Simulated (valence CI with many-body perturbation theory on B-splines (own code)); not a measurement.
# Lv66+: one-electron terms

Calculated by relativistic CI+MBPT: four valence electrons over a frozen Dirac-Fock core [Kr] 4d10, radial functions for each j: 7 s, 7 p, 7 d, 7 f, 4 g, 2 h, with the one-electron correlation potential Σ1, the two-electron term Σ2, the three-electron term Σ3, Breit, model QED; selected CI, second order for the rest, scaled by the run's own slope (own B-spline code, finite nucleus).

No measured spectrum was set against this ion. As an estimate, large intervals hold to a few tenths of a per cent, small ones and those within an open d or f shell to about a per cent. The list stops below the first excitations out of the core. The start configuration was taken from a lighter ion of the sequence.

These are the spectroscopic orbitals of the CI (the correlating ones are not listed), shaped by the core and the other valence electrons. h is the expectation value of the core's Dirac-Fock operator, without the valence repulsion; Σ1 is computed up to l = 3 at one energy for each symmetry, that of its lowest orbital but kept below the first core excitation, so for empty shells it is not the orbital's own correlation shift; Breit and QED include the response of the core.

| Orbital | h (hartree) | Σ1 (cm⁻¹) | Breit (cm⁻¹) | QED (cm⁻¹) | ⟨r⟩ (bohr) |
| --- | --- | --- | --- | --- | --- |
| 5s1/2 | -147.09 | -24296 | 39922 | 25887 | 0.3663 |
| 6s1/2 | -94.507 | -8494 | 19566 | 13096 | 0.5712 |
| 7s1/2 | -65.955 | -4284 | 11116 | 7661 | 0.8186 |
| 5p1/2 | -142.65 | -24976 | 60121 | 6430 | 0.3657 |
| 6p1/2 | -92.141 | -9009 | 30762 | 3370 | 0.5723 |
| 7p1/2 | -64.539 | -4567 | 17201 | 1978 | 0.8237 |
| 5p3/2 | -125.84 | -15610 | 23047 | 6375 | 0.4180 |
| 6p3/2 | -83.341 | -6713 | 12496 | 3518 | 0.6347 |
| 7p3/2 | -59.33 | -3620 | 8973 | 2123 | 0.8977 |
| 5d3/2 | -119.23 | -17715 | 21309 | -669 | 0.4143 |
| 6d3/2 | -79.718 | -7612 | 11871 | -331 | 0.6369 |
| 7d3/2 | -57.135 | -4123 | 7225 | -188 | 0.9058 |
| 5d5/2 | -116.32 | -16088 | 14457 | 340 | 0.4260 |
| 6d5/2 | -78.143 | -6989 | 7978 | 225 | 0.6507 |
| 7d5/2 | -56.181 | -3795 | 4973 | 149 | 0.9220 |
| 4f5/2 | -178.94 | -34128 | 20812 | -3800 | 0.2115 |
| 5f5/2 | -108.94 | -18452 | 9533 | -1341 | 0.4084 |
| 4f7/2 | -176.83 | -31914 | 9479 | -2287 | 0.2156 |
| 5f7/2 | -108.03 | -17403 | 4655 | -740 | 0.4129 |
| 5g7/2 | -101.57 |  | 1039 | -627 | 0.3804 |
| 5g9/2 | -101.24 |  | -899 | -365 | 0.3827 |

Among the shells of the start configuration 4f4, Σ1 is largest in size for 4f5/2, where it is 0.087 % of h.

Lowest root of each symmetry, sizes in configuration state functions:

| J | Parity | Roots | Reference | Variational | Second order | Change by selected CI (cm⁻¹) | Change by second order (cm⁻¹) |
| --- | --- | --- | --- | --- | --- | --- | --- |
| 0 | even | 7 | 30 | 7472 | 14167 | -11261 | -1 |
| 1 | even | 8 | 72 | 17524 | 13127 | -7174 | -1 |
| 2 | even | 18 | 116 | 26580 | 19495 | -8587 | -1 |
| 3 | even | 14 | 126 | 26662 | 27587 | -7448 | -5 |
| 4 | even | 20 | 137 | 27159 | 28709 | -7129 | -5 |
| 5 | even | 15 | 120 | 26346 | 15665 | -6014 | -4 |
| 6 | even | 14 | 100 | 26024 | 9573 | -6447 | -2 |
| 7 | even | 8 | 70 | 21172 | 6123 | -6154 | -1 |
| 8 | even | 8 | 49 | 16236 | 11259 | -6134 | -1 |
| 9 | even | 3 | 26 | 10473 | 15212 | -5833 | -2 |
| 10 | even | 2 | 14 | 5539 | 710 | -6150 | -1 |
| 4 | odd | 1 | 98 | 10073 | 35364 | -7280 | -11 |
| 5 | odd | 1 | 86 | 9531 | 32611 | -8095 | -9 |

The run behind this took 86 s on one thread of Intel Xeon at 2.3 GHz. The host was shared with other jobs, which can slow a run.
